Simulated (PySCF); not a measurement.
## C4CoFO4: core ionisation energies

CoF(CO)4, C₄CoFO₄ (singlet state).
Structure used (PBE0-D3(BJ)/def2-SVP), in Å, numbered top down from 1:
```xyz
10
C4CoFO4 angstrom
Co     0.015   -0.006    0.072
F      0.004   -0.003    1.919
C      0.032   -0.010   -1.704
O      0.044   -0.012   -2.840
C      1.835   -0.015    0.300
O      2.925   -0.022    0.611
C     -0.899    1.571    0.268
O     -1.455    2.519    0.547
C     -0.910   -1.576    0.274
O     -1.465   -2.524    0.557
```

Computed, not measured: PySCF 2.14.0, delta-SCF UKS SCAN, pcX-2 on the ionised atom (unc-x2c-TZVPall on a metal), pcseg-1 elsewhere, spin-free X2C. Each binding energy is the total energy of the core-ionised species, with the hole localised on one atom, minus that of the ground state; both are solved self-consistently, so orbital relaxation is included.

**Question.** List the computed XPS lines with their assignment.

**Answer.** 
```tsv
atom(s)	environment	level	binding energy (eV)	count
O4/O6/O8/O10	oxygen bonded to C	O 1s	540.92	4
F2	fluorine bonded to Co	F 1s	689.47	1
```

**Question.** Which photon energy gives electrons from O 1s of O4/O6/O8/O10 a kinetic energy of 50 eV, and what is their de Broglie wavelength?

**Answer.** hν = 540.92 + 50 = 590.92 eV, recoil neglected; λ = 12.264 Å/√(E/eV) = 1.73 Å.

**Question.** Express the binding energy of O 1s of O4/O6/O8/O10 in atomic units and per mole.

**Answer.** 540.92 eV = 19.8784 Eh = 52191 kJ/mol.

One atom of each set of topologically equivalent atoms was ionised and stands for the set; in this conformer not all members are related by symmetry, and their own values weren't computed. Not every level is listed. No level of carbon or cobalt is listed. Isolated species at its PBE0-D3(BJ)/def2-SVP geometry, gas phase. Metal 2p energies of this one-determinant scheme are less reliable than its 1s energies.

Time: 61 s wall; peak memory 0.78 GiB. Hardware: an Arm Neoverse V1 with one thread, shared host.
